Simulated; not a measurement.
`NC[SiH2]N` + H₂O → `NC[SiH2]O` + NH₃  (formal hydrolysis of the Si–N bond)

Gas-phase electronic energies from the program, PBE0-D4/def2-TZVP geometries. CBS: MP2 limit from def2 TZ/QZ plus the TZ coupled-cluster correction, frozen cores. This one scheme is used for every species. Functionals use def2-TZVPP. B3LYP here is the variant with VWN-RPA as its local correlation; programs differ in this. One conformer a species, not always the lowest.

```
        level  ΔE (kJ/mol)
     B3LYP-D4        -46.9
      ωB97M-V        -47.0
         PBE0        -45.4
HF/def2-QZVPP        -51.2
```

(1) What does CCSD(T)/CBS give? (Best estimate.)

Largest T1 diagnostic among the species: 0.010.

Answers

(1) Computed: -44.6 kJ/mol. The listed levels differ from it by -2.3, -2.4, -0.8, -6.6 kJ/mol.

In def2-TZVPP, CCSD(T) changes the Hartree–Fock value by +4.5 kJ/mol (the triples alone add +0.1 kJ/mol) and MP2 changes it by +5.3 kJ/mol.

CCSD(T)/CBS has its own doubt, a few kJ/mol and more with outer-core shells, so smaller differences from it don't rank the levels.

Wall times of runs on species here (3 to 12 atoms): PBE0-D4/def2-TZVPP single point (4 runs), 0.2 to 3.3 s each; CCSD(T)/def2-TZVPP single point (4 runs), 0.3 s to 6.1 min each. They ran on 2 to 4 threads of AMD EPYC 7R13 or Arm Neoverse V2 (where recorded). Some hosts were shared with other jobs. The program was a development build.
